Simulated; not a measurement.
A nudged elastic band was laid between two geometries of CH7FNPSi2 (13 atoms, charge 0, multiplicity 1).

Level of theory: RKS PBE-D4/6-31G* in the program.

```
movable images  : 5
climbing image  : yes
spring          : 5.0 eV/Å²
optimiser       : quadratic models (default)
start path      : IDPP
force threshold : 0.05 eV/Å
iteration limit : 60
end points      : relaxed
```

Image 0:

```xyz
13
Properties=species:S:1:pos:R:3
C -2.224 -0.378 -0.623
Si -0.573 -0.323 0.275
F -0.778 -0.868 1.802
Si 1.287 -0.484 -1.004
P 0.724 1.550 0.045
N 1.665 0.830 1.424
H -2.969 0.259 -0.117
H -2.094 -0.008 -1.654
H -2.615 -1.407 -0.670
H 0.992 -0.558 -2.479
H 2.692 -0.900 -0.705
H 1.272 1.114 2.328
H 2.642 1.139 1.392
```

Image 6:

```xyz
13
Properties=species:S:1:pos:R:3
C -2.309 -0.358 -0.492
Si -0.552 -0.363 0.162
F -0.507 -0.851 1.732
Si 1.347 -0.649 -1.063
P 0.752 1.487 -0.184
N 1.531 1.510 1.403
H -2.949 0.294 0.126
H -2.311 0.030 -1.525
H -2.736 -1.375 -0.502
H 1.278 -0.870 -2.547
H 2.551 -1.272 -0.425
H 1.388 0.683 1.994
H 2.536 1.699 1.335
```

(1) What changes between the two ends?

(2) Give the energies along the band, and the barrier.

(3) What is the geometry of the highest image?

(4) What are the harmonic wavenumbers there?

## Answers

(1) No bond is made or broken. The height of N6 over the plane of its neighbours goes from -0.39 to 0.34 Å.

(2) The run converged. The highest image is number 3 of 0 to 6, 0.106 eV above the first end and 0.069 eV above the last; the last end lies 0.037 eV above the first. A vibrational analysis at the climbing image gives one clearly imaginary mode, 429i cm⁻¹: a first-order saddle point.

| image | path coordinate (Å) | energy (eV) | height of N6 over the plane of its neighbours (Å) |
| --- | --- | --- | --- |
| 0 | 0.00 | 0.000 | -0.39 |
| 1 | 0.22 | 0.007 | -0.37 |
| 2 | 0.44 | 0.055 | -0.23 |
| 3 | 0.66 | 0.106 | 0.01 |
| 4 | 1.01 | 0.053 | 0.30 |
| 5 | 1.36 | 0.041 | 0.32 |
| 6 | 1.71 | 0.037 | 0.34 |

(3) 
```xyz
13
Properties=species:S:1:pos:R:3
C -2.236 -0.377 -0.552
Si -0.539 -0.286 0.247
F -0.659 -0.696 1.833
Si 1.302 -0.524 -1.043
P 0.738 1.593 -0.092
N 1.631 1.158 1.353
H -2.942 0.303 -0.047
H -2.162 -0.078 -1.612
H -2.640 -1.402 -0.509
H 1.018 -0.813 -2.495
H 2.681 -0.943 -0.648
H 1.183 0.829 2.204
H 2.646 1.203 1.376
```

(4) 429i, 85, 128, 141, 168, 180, 222, 236, 282, 334, 394, 425, 468, 519, 581, 700, 766, 783, 792, 872, 886, 924, 1271, 1433, 1441, 1569, 2141, 2206, 2991, 3080, 3083, 3517, 3638 cm⁻¹.

The run took 2.1 min on 2 threads of Arm Neoverse V1, on a shared host, peak memory 0.17 GiB.
